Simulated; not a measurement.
The californium ion Cf+, 97 electrons, occupied as [Rn] 5f10.5 7s0.5 (fractional occupations, a model configuration). Calculated with a radial shooting solver on a logarithmic mesh with Libxc functionals: scalar-relativistic Kohn-Sham, BLYP, spin-unpolarised, spherical densities, finite nucleus; Fermi nuclear charge, rms radius 5.84 fm (estimated from 0.836 A^(1/3) + 0.57 fm).

Normalised radial functions P(r) = r R(r), r in bohr:

```
   r/bohr * 5f (the largest magnitude, 0.968, reaches the edge; | marks zero)
 0.002146                             *
 0.002955                             *
 0.004069                             *
 0.005604                             *
 0.007717                             *
  0.01063                             *
  0.01464                             *
  0.02016                             *
  0.02754                             *
  0.03792                             *
  0.05222                             |*
  0.07191                             |  *
  0.09904                             |     *
   0.1364                             |         *
   0.1878                             |             *
   0.2587                             |           *
   0.3534                             |   *
   0.4866                  *          |
   0.6701     *                       |
   0.9229  *                          |
    1.271       *                     |
     1.75              *              |
     2.41                     *       |
    3.319                         *   |
    4.535                           * |
    6.245                            *|
      8.6                             *
    11.84                             *
```

5f: eigenvalue -8.076 eV, 1 radial node at r = 0.384 bohr, <r> = 1.23 bohr, 90 % of the charge inside 2.03 bohr.

Cost: the calculation behind this needed 0.24 s of wall time on one thread (processor not recorded).
